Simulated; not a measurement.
Values are calculated unless marked as measured or tabulated.
All-electron atom: Bk in [Hg] 5f9 6p5.5 7s2 7p0.5 (fractional occupations, a model configuration).

Code: a radial shooting solver on a logarithmic mesh with Libxc functionals. Model: scalar-relativistic Kohn-Sham, PBE, spin-polarised, spherical densities, point nucleus; open shells are filled with parallel spins first (spin-orbit coupling, left out, can overturn this in heavy ions).

Energy parts (hartree):
total: -32077.1620
kinetic: 38747.2944
electron-nucleus: -82140.0293
Hartree: 11835.8200
exchange-correlation: -520.2471

Orbitals (lengths in bohr, moments of r in powers of bohr; r(max) is where P^2 peaks):
orbital  occ.  eigenvalue (hartree)      <r>    r(max)
1s up       1             -4864.681  0.01257  0.007334
1s down     1             -4864.680  0.01257  0.007334
2s up       1             -928.5002  0.05275   0.04435
2s down     1             -928.4991  0.05275   0.04435
2p up       3             -754.8817  0.05000   0.03857
2p down     3             -754.8804  0.05000   0.03857
3s up       1             -238.4123   0.1363    0.1260
3s down     1             -238.3898   0.1363    0.1260
3p up       3             -190.8693   0.1420    0.1303
3p down     3             -190.8454   0.1419    0.1303
3d up       5             -153.2501   0.1295    0.1068
3d down     5             -153.2312   0.1295    0.1068
4s up       1             -62.64543   0.2935    0.2799
4s down     1             -62.63057   0.2935    0.2800
4p up       3             -47.16655   0.3188    0.3021
4p down     3             -47.15419   0.3188    0.3021
4d up       5             -32.85162   0.3298    0.3047
4d down     5             -32.83784   0.3298    0.3047
4f up       7             -18.10401   0.3215    0.2619
4f down     7             -18.08220   0.3214    0.2620
5s up       1             -14.29605   0.6012    0.5740
5s down     1             -14.22620   0.6001    0.5734
5p up       3              -9.40598   0.6806    0.6413
5p down     3              -9.31581   0.6790    0.6404
5d up       5              -4.60324   0.7905    0.7183
5d down     5              -4.49508   0.7884    0.7166
6s up       1              -2.14680    1.321     1.209
6s down     1              -2.03531    1.330     1.211
6p up       3              -0.99830    1.660     1.462
6p down   2.5              -0.91308    1.689     1.474
5f up       7              -0.27378    1.210    0.8978
7s up       1              -0.19187    3.744     3.183
7s down     1              -0.17197    3.831     3.256
5f down     2              -0.16341    1.254    0.8957
7p up     0.5              -0.05879    5.743     4.680
7p down     0              -0.04495    5.845     4.809

The highest occupied level is 7p up at -1.600 eV. Summed over all electrons, <r^2> = 104.8 bohr^2, which gives a Langevin (diamagnetic) susceptibility term of -83 x 10^-6 cm^3/mol. Spin moment in Bohr magnetons: 6.

Run time: the calculation behind this took 0.31 s on one thread (processor not recorded).
